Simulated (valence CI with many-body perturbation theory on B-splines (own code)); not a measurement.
## Bk90+: electric-dipole lines

Method: relativistic CI+MBPT: five valence electrons over a frozen Dirac-Fock core [He], radial functions for each j: 9 s, 9 p, 8 d, 6 f, 3 g, 1 h, with the one-electron correlation potential Σ1 (screened to all orders), the two-electron term Σ2, the three-electron term Σ3, Breit, model QED; selected single and double excitations, second order for the rest (own B-spline code, finite nucleus).

The last digits are not significant, and no measured levels were compared; by estimate large intervals hold to a few tenths of a per cent, small ones and those within an open d or f shell to about a per cent. Among the levels kept, up to 1500 cm⁻¹ of a level comes from second order outside the variational space, and about a tenth of that is noise between levels of different J, which matters for small intervals.

Lines 1 to 50 of 277 in falling wavelength, among levels below 22771 eV, chosen from the strongest by gf and those to the six lowest levels. Wavelengths and rates use the calculated energies. Electric multipoles are in the length gauge, E1 and E2 with the static RPA response of the core. Weak lines are less certain than strong ones. Lines between different terms over intervals too small for the method are left out, as are lines whose strength nearly cancels. The highest levels of a list are the least certain.

Levels are named by their leading jj configuration (3d3/2^4 stands for four electrons in 3d with j = 3/2), which in mixed levels can hold well under half, so a name can repeat and another be missing. Letters in brackets count levels of one name in rising energy.

```csv
λ vac (nm),Upper,Lower,A (s⁻¹),S (a.u.) with core polarisation,S without
14.54,(2s^2 2p1/2^2 4f7/2) J=7/2,(2s^2 2p1/2^2 4d5/2) J=5/2,8.22e+09,9.97e-02,9.97e-02
6.951,(2s^2 2p1/2^2 4f5/2) J=5/2,(2s^2 2p1/2^2 4d3/2) J=3/2,6.76e+10,6.72e-02,6.72e-02
6.161,(2s^2 2p1/2^2 4d5/2) J=5/2,(2s^2 2p1/2^2 4p3/2) J=3/2,1.71e+11,1.19e-01,1.19e-01
2.727,(2s^2 2p1/2 2p3/2 3d5/2) J=3/2 [b],(2s^2 2p1/2 2p3/2 3p3/2) J=1/2 [b],2.02e+11,8.08e-03,8.08e-03
2.695,(2s 2p1/2^2 2p3/2 3d5/2) J=5/2,(2s 2p1/2^2 2p3/2 3p3/2) J=5/2 [a],1.27e+11,7.34e-03,7.34e-03
2.669,(2s 2p1/2^2 2p3/2 3d5/2) J=9/2,(2s 2p1/2^2 2p3/2 3p3/2) J=7/2,4.38e+11,4.11e-02,4.11e-02
2.665,(2s 2p1/2^2 2p3/2 3d5/2) J=7/2,(2s 2p1/2^2 2p3/2 3p3/2) J=5/2 [a],3.66e+11,2.73e-02,2.73e-02
2.642,(2s^2 2p1/2 2p3/2 3d5/2) J=5/2 [b],(2s^2 2p1/2 2p3/2 3p3/2) J=3/2 [b],1.27e+11,6.96e-03,6.96e-03
2.631,(2s^2 2p1/2 2p3/2 3d5/2) J=7/2 [a],(2s^2 2p1/2 2p3/2 3p3/2) J=5/2 [a],1.86e+11,1.34e-02,1.34e-02
2.597,(2s 2p1/2^2 2p3/2 3d5/2) J=3/2,(2s 2p1/2^2 2p3/2 3p3/2) J=1/2 [a],1.91e+11,6.62e-03,6.62e-03
2.597,(2s^2 2p1/2 2p3/2 3d5/2) J=7/2 [b],(2s^2 2p1/2 2p3/2 3p3/2) J=5/2 [b],4.18e+11,2.89e-02,2.89e-02
2.579,(2s^2 2p1/2^2 3d5/2) J=5/2,(2s^2 2p1/2^2 3p3/2) J=3/2,5.42e+11,2.75e-02,2.75e-02
2.554,(2s^2 2p1/2 2p3/2 3d5/2) J=9/2,(2s^2 2p1/2 2p3/2 3p3/2) J=7/2,5.53e+11,4.54e-02,4.54e-02
2.549,(2s 2p1/2^2 2p3/2 3d5/2) J=5/2,(2s 2p1/2^2 2p3/2 3p3/2) J=3/2 [a],2.85e+11,1.40e-02,1.40e-02
2.520,(2s 2p1/2^2 2p3/2 3p3/2) J=5/2 [a],(2s^2 2p1/2 2p3/2 3p3/2) J=3/2 [b],2.28e+11,1.08e-02,1.08e-02
2.506,(2s 2p1/2^2 2p3/2 3d5/2) J=9/2,(2s^2 2p1/2 2p3/2 3d5/2) J=7/2 [a],8.98e+10,6.98e-03,6.97e-03
2.491,(2s^2 2p1/2 2p3/2 3d5/2) J=5/2 [a],(2s^2 2p1/2 2p3/2 3p3/2) J=3/2 [a],3.80e+11,1.74e-02,1.74e-02
2.472,(2s 2p1/2^2 2p3/2 3p3/2) J=7/2,(2s^2 2p1/2 2p3/2 3p3/2) J=5/2 [a],4.31e+11,2.57e-02,2.57e-02
2.434,(2s 2p1/2^2 2p3/2 3p3/2) J=3/2 [a],(2s^2 2p1/2 2p3/2 3p3/2) J=1/2 [a],2.98e+11,8.49e-03,8.49e-03
2.379,(2s^2 2p1/2 2p3/2 3d5/2) J=7/2 [b],(2s^2 2p1/2 2p3/2 3p3/2) J=7/2,1.53e+11,8.13e-03,8.13e-03
2.376,(2s 2p1/2^2 2p3/2 3d5/2) J=3/2,(2s^2 2p1/2 2p3/2 3d5/2) J=3/2 [a],2.26e+11,5.97e-03,5.98e-03
2.354,(2s 2p1/2^2 2p3/2^2) J=5/2,(2s^2 2p1/2 2p3/2^2) J=5/2,4.17e+10,1.61e-03,1.61e-03
2.298,(2s^2 2p1/2 2p3/2 3d5/2) J=3/2 [b],(2s^2 2p1/2 2p3/2 3p3/2) J=3/2 [a],3.36e+11,8.06e-03,8.06e-03
2.271,(2s 2p1/2^2 2p3/2^2) J=5/2,(2s^2 2p1/2 2p3/2^2) J=3/2,5.55e+10,1.92e-03,1.93e-03
2.068,(2s 2p1/2^2 2p3/2^2) J=1/2,(2s^2 2p1/2 2p3/2^2) J=1/2,1.35e+11,1.18e-03,1.18e-03
1.813,(2s^2 2p1/2^2 4d3/2) J=3/2,(2s^2 2p1/2^2 4p1/2) J=1/2,5.14e+12,6.04e-02,6.04e-02
1.803,(2s 2p1/2^2 2p3/2^2) J=3/2,(2s^2 2p1/2 2p3/2^2) J=5/2,1.60e+11,1.86e-03,1.86e-03
1.770,(2s^2 2p1/2^2 4p3/2) J=3/2,(2s^2 2p1/2^2 4s) J=1/2,6.47e+12,7.09e-02,7.09e-02
1.754,(2s 2p1/2^2 2p3/2^2) J=3/2,(2s^2 2p1/2 2p3/2^2) J=3/2,4.54e+10,4.84e-04,4.85e-04
0.7868,(2s 2p1/2^2 2p3/2 3p3/2) J=5/2 [a],(2s 2p1/2^2 2p3/2 3s) J=3/2 [b],1.66e+12,2.39e-03,2.40e-03
0.7703,(2s^2 2p1/2 2p3/2 3d3/2) J=5/2 [b],(2s^2 2p1/2 2p3/2 3p1/2) J=3/2 [b],9.80e+12,1.33e-02,1.33e-02
0.7673,(2s^2 2p1/2 2p3/2 3d3/2) J=3/2 [b],(2s^2 2p1/2 2p3/2 3p1/2) J=3/2 [b],9.88e+12,8.81e-03,8.81e-03
0.7600,(2s^2 2p1/2 2p3/2 3d3/2) J=1/2 [b],(2s^2 2p1/2 2p3/2 3p1/2) J=3/2 [b],1.18e+13,5.12e-03,5.13e-03
0.7524,(2s^2 2p1/2 2p3/2 3d5/2) J=3/2 [a],(2s 2p1/2^2 2p3/2 3s) J=3/2 [a],8.09e+12,6.80e-03,6.80e-03
0.7518,(2s 2p1/2^2 2p3/2 3d3/2) J=5/2 [a],(2s 2p1/2^2 2p3/2 3p1/2) J=3/2 [a],8.00e+12,1.01e-02,1.01e-02
0.7505,(2s 2p1/2^2 2p3/2 3d3/2) J=5/2 [a],(2s 2p1/2^2 2p3/2 3p1/2) J=5/2,9.17e+12,1.15e-02,1.15e-02
0.7505,(2s 2p1/2^2 2p3/2 3d3/2) J=5/2 [b],(2s 2p1/2^2 2p3/2 3p1/2) J=3/2 [b],1.64e+13,2.05e-02,2.05e-02
0.7502,(2s^2 2p1/2 2p3/2 3d3/2) J=5/2 [a],(2s^2 2p1/2 2p3/2 3p1/2) J=5/2,3.88e+12,4.85e-03,4.85e-03
0.7495,(2s 2p1/2^2 2p3/2 3d3/2) J=3/2 [b],(2s 2p1/2^2 2p3/2 3p1/2) J=3/2 [b],7.46e+12,6.20e-03,6.20e-03
0.7491,(2s 2p1/2^2 2p3/2 3d3/2) J=3/2 [b],(2s 2p1/2^2 2p3/2 3p1/2) J=1/2,9.48e+12,7.87e-03,7.87e-03
0.7482,(2s^2 2p1/2^2 3d3/2) J=3/2,(2s^2 2p1/2^2 3p1/2) J=1/2,1.73e+13,1.43e-02,1.43e-02
0.7475,(2s 2p1/2^2 2p3/2 3d3/2) J=3/2 [a],(2s 2p1/2^2 2p3/2 3p1/2) J=3/2 [a],1.39e+13,1.14e-02,1.14e-02
0.7463,(2s^2 2p1/2 2p3/2 3p3/2) J=1/2 [a],(2s^2 2p1/2 2p3/2 3s) J=3/2 [b],5.82e+12,2.39e-03,2.39e-03
0.7463,(2s 2p1/2^2 2p3/2 3d3/2) J=3/2 [a],(2s 2p1/2^2 2p3/2 3p1/2) J=5/2,3.64e+12,2.98e-03,2.98e-03
0.7460,(2s 2p1/2^2 2p3/2 3d3/2) J=7/2,(2s 2p1/2^2 2p3/2 3p1/2) J=5/2,1.73e+13,2.84e-02,2.84e-02
0.7458,(2s^2 2p1/2 2p3/2 3d3/2) J=5/2 [a],(2s^2 2p1/2 2p3/2 3p1/2) J=3/2 [a],1.34e+13,1.64e-02,1.64e-02
0.7451,(2s^2 2p1/2 2p3/2 3d3/2) J=3/2 [a],(2s^2 2p1/2 2p3/2 3p1/2) J=3/2 [a],6.54e+12,5.34e-03,5.34e-03
0.7450,(2s 2p1/2^2 2p3/2 3p3/2) J=3/2 [a],(2s 2p1/2^2 2p3/2 3s) J=3/2 [a],1.07e+13,8.73e-03,8.73e-03
0.7443,(2s^2 2p1/2 2p3/2 3p3/2) J=3/2 [a],(2s^2 2p1/2 2p3/2 3s) J=3/2 [b],1.35e+13,1.10e-02,1.10e-02
0.7442,(2s^2 2p1/2 2p3/2 3d5/2) J=7/2 [a],(2s 2p1/2^2 2p3/2 3s) J=5/2,9.67e+12,1.57e-02,1.57e-02
```

The run behind this needed 2.8 min of wall time on one thread of Arm Neoverse V1. The host was shared with other jobs.
